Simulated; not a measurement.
Reactions of C5H2AlClF6O3, SMILES `[OH][Al-]1([Cl])[O]C(C(F)(F)F)=CC(C(F)(F)F)=[O+]1`.

Gas-phase electronic energies from the program, PBE0-D4/def2-TZVP geometries. CBS: MP2 limit from def2 TZ/QZ plus the TZ coupled-cluster correction, frozen cores. This one scheme is used for every species, atoms too. Functionals use def2-TZVPP. B3LYP here is the variant with VWN-RPA as its local correlation; programs differ in this. Open shells (•) are unrestricted, without spin–orbit coupling. Spin–orbit coupling would lower the free atoms: a little for Al, C, Cl, F, O. Elements past krypton have def2 core potentials. For Na, Sn outer-core shells are correlated without core-valence functions, so the limit isn't a true one: a few kJ/mol of doubt a bond, and 10 to 20 or more in all where bonds break to atoms. One conformer a species, not always the lowest.

| reaction | B3LYP-D4 (kJ/mol) | B2PLYP (kJ/mol) | PBE-D4 (kJ/mol) |
| --- | --- | --- | --- |
| `[OH][Al-]1([Cl])[O]C(C(F)(F)F)=CC(C(F)(F)F)=[O+]1` + HCl → `FC(F)(F)C1=CC(C(F)(F)F)=[O+][Al-]([Cl])([Cl])[O]1` + H₂O | -29 | -27 | -33 |
| `[OH][Al-]1([Cl])[O]C(C(F)(F)F)=CC(C(F)(F)F)=[O+]1` → Al• + 5 C• + Cl• + 6 F• + 2 H• + 3 O• | 8118 | 8074 | 8578 |
| `[OH][Al-]1([Cl])[O]C(C(F)(F)F)=CC(C(F)(F)F)=[O+]1` + `[OH][Na]` → `[OH][Al-]1([OH])[O]C(C(F)(F)F)=CC(C(F)(F)F)=[O+]1` + `[Na][Cl]` | -125 | -126 | -118 |
| `[OH][Al-]1([Cl])[O]C(C(F)(F)F)=CC(C(F)(F)F)=[O+]1` + `[OH][Sn][OH]` → `[OH][Sn-]1[O]C(C(F)(F)F)=CC(C(F)(F)F)=[O+]1` + `[OH][Al]([OH])[Cl]` | 37 | 38 | 38 |
| `[OH][Al-]1([Cl])[O]C(C(F)(F)F)=CC(C(F)(F)F)=[O+]1` + `CB(O)F` → `C[B-]1(F)OC(C(F)(F)F)=CC(C(F)(F)F)=[O+]1` + `[OH][Al]([OH])[Cl]` | 128 | 121 | 115 |
| `[OH][Al-]1([Cl])[O]C(C(F)(F)F)=CC(C(F)(F)F)=[O+]1` + H₂O → `[OH][Al-]1([OH])[O]C(C(F)(F)F)=CC(C(F)(F)F)=[O+]1` + HCl | 26 | 24 | 29 |
| `[OH][Al-]1([Cl])[O]C(C(F)(F)F)=CC(C(F)(F)F)=[O+]1` + H–F → `[OH][Al-]1([F])[O]C(C(F)(F)F)=CC(C(F)(F)F)=[O+]1` + HCl | -33 | -36 | -27 |
| `[OH][Al-]1([Cl])[O]C(C(F)(F)F)=CC(C(F)(F)F)=[O+]1` + H–F → `FC(F)(F)C1=CC(C(F)(F)F)=[O+][Al-]([F])([Cl])[O]1` + H₂O | -51 | -52 | -50 |
| `[OH][Al-]1([Cl])[O]C(C(F)(F)F)=CC(C(F)(F)F)=[O+]1` + `[F][Al]([F])[F]` → `[OH][Al]([F])[Cl]` + `FC(F)(F)C1=CC(C(F)(F)F)=[O+][Al-]([F])([F])[O]1` | -15 | -16 | -16 |
| `[OH][Al-]1([Cl])[O]C(C(F)(F)F)=CC(C(F)(F)F)=[O+]1` + `FBOC(F)(F)F` → `[OH][Al-]1([F])[O]C(C(F)(F)F)=CC(C(F)(F)F)=[O+]1` + `FC(F)(F)OBCl` | 31 | 28 | 28 |

Give the CCSD(T)/CBS values in the same order. (Best estimate.)

The program gave: -34, 8171, -120, 35, 119, 31, -28, -50, -12, 29 kJ/mol.

Largest T1 diagnostic: 0.018, for Al•.

Wall-clock times of runs on species here (2 to 20 atoms): PBE0-D4/def2-TZVPP single point (20 runs), 0.15 to 7 s each on 2 to 11 threads, plus one NVIDIA H100 GPU for 8 of the runs; B3LYP-D4/def2-TZVPP single point (20 runs), 0.25 to 7.5 s each on 2 to 11 threads, plus one NVIDIA H100 GPU for 8 of the runs; PBE0-D4/def2-TZVP relaxation (20 runs), 0.65 to 83 s each on 2 to 11 threads, plus one NVIDIA H100 GPU for 9 of the runs; CCSD(T)/def2-TZVPP single point (20 runs), 0.25 s to 2 min each on 2 to 11 threads, plus one NVIDIA H100 GPU for 11 of the runs. They ran on various AMD EPYC and Intel Xeon processors (where recorded). Some hosts and some GPUs were shared with other jobs. The program was a development build.
